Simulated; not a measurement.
The numbers below are computed, except where a source is named.
Q: All-electron atom: No XCVII in [He] 2s2 2p2. Level of theory: scalar-relativistic Kohn-Sham, LB94 model potential, spin-polarised, spherical densities, finite nucleus; open shells are filled with parallel spins first (spin-orbit coupling, left out, can overturn this in heavy ions); Fermi nuclear charge, rms radius 5.9 fm (estimated from 0.836 A^(1/3) + 0.57 fm) (a radial shooting solver on a logarithmic mesh with Libxc functionals). Some entries of the table are withheld. Estimate them.

orbital  occ.  eigenvalue (eV)  <1/r> (bohr^-1)
1s down     1        -163718.6              (1)
1s up       1        -163701.4              (2)
2s up       1        -41256.47              (3)
2s down     1        -41158.92              (4)
2p up       2        -35350.45            28.51
2p down     0        -35258.15            28.51

A: 
(1) 1s down <1/r> (bohr^-1): 150.3
(2) 1s up <1/r> (bohr^-1): 150.3
(3) 2s up <1/r> (bohr^-1): 36.44
(4) 2s down <1/r> (bohr^-1): 36.42

The calculation behind this took 0.08 s on one thread (processor not recorded).
